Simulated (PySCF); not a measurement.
Geometry:
| atom | x (Å) | y (Å) | z (Å) |
| --- | --- | --- | --- |
| N1 | -2.198 | 1.094 | 2.423 |
| C2 | -2.068 | 0.715 | 1.350 |
| C3 | -1.846 | 0.239 | 0.017 |
| C4 | -0.838 | 1.128 | -0.761 |
| Si5 | 0.257 | -0.391 | -1.140 |
| O6 | 1.765 | -0.367 | -0.571 |
| Si7 | 2.925 | -0.220 | 0.569 |
| C8 | -1.095 | -1.120 | -0.003 |
| H9 | -2.806 | 0.174 | -0.501 |
| H10 | -0.382 | 1.881 | -0.119 |
| H11 | -1.300 | 1.650 | -1.596 |
| H12 | 0.378 | -0.868 | -2.510 |
| H13 | 4.092 | 0.214 | -0.192 |
| H14 | 2.489 | 0.767 | 1.553 |
| H15 | 3.084 | -1.546 | 1.160 |
| H16 | -0.754 | -1.407 | 0.992 |
| H17 | -1.709 | -1.932 | -0.383 |

[PySCF 2.14: shielding tensors at PBE0/pcSseg-1 (GIAO); GFN2-xTB geometry; relativity neglected; isolated molecule; one computed conformer; fast rotation and ring inversion assumed for equivalent nuclei]

References, each an isolated molecule treated in the same way: ¹³C (σref 186.93), ¹H (σref 31.72), ²⁹Si (σref 349.16) vs TMS; ¹⁵N (σref 267.73) against NH3; H2O for ¹⁷O (σref 336.08).

| atoms | nucleus | count | Hirshfeld charge | δ (ppm) |
| --- | --- | --- | --- | --- |
| C2 | ¹³C | 1 | 0.08 | ? |
| Si5 | ²⁹Si | 1 | 0.45 | -9.4 |
| H11/H17 | ¹H | 2 | 0.04 | 2.15 |
| H9 | ¹H | 1 | 0.06 | 2.70 |
| C4/C8 | ¹³C | 2 | -0.16 | 31.2 |
| N1 | ¹⁵N | 1 | -0.24 | 295.7 |
| H12 | ¹H | 1 | -0.08 | ? |
| Si7 | ²⁹Si | 1 | 0.40 | ? |
| H13/H14/H15 | ¹H | 3 | -0.08 | 5.26 |
| O6 | ¹⁷O | 1 | -0.30 | 37.6 |
| C3 | ¹³C | 1 | 0.00 | 14.5 |
| H10/H16 | ¹H | 2 | 0.04 | ? |

Fill in the missing shifts.

Answers


- C2: 129.5 ppm, nitrile carbon; typical of a nitrile
- H12: 5.40 ppm, hydrogen on a silicon bonded to 2 C, O, in a 4-membered ring
- H10/H16: 2.13 ppm, hydrogen on an sp3 CH2 bonded to Si
- Si7: -39.6 ppm, silicon bonded to O, 3 H

Shifts are as computed. Against solution values, carbons near 30 ppm lie about +3 ppm off and those near 130 ppm about +5 ppm. Of 1211 compounds with measured shifts, 218 miss one by over three times the rms of a fit or turn the order of signals round; such compounds aren't used in these exercises. Experimental scales use liquid or dissolved standards, which lie at an offset from isolated NH3 (liquid NH3: subtract about 20 ppm) and H2O (liquid H2O: subtract about 36 ppm). Unscaled 15N shifts of sp2 nitrogen come out 20 to 40 ppm too high even then.

Cost: the PBE0/pcSseg-1 NMR shielding run behind this (17 atoms in its input) needed 38 s (wall time) on one thread of Arm Neoverse V2, with a peak memory of 0.85 GiB. The host was shared, so the time is rough.
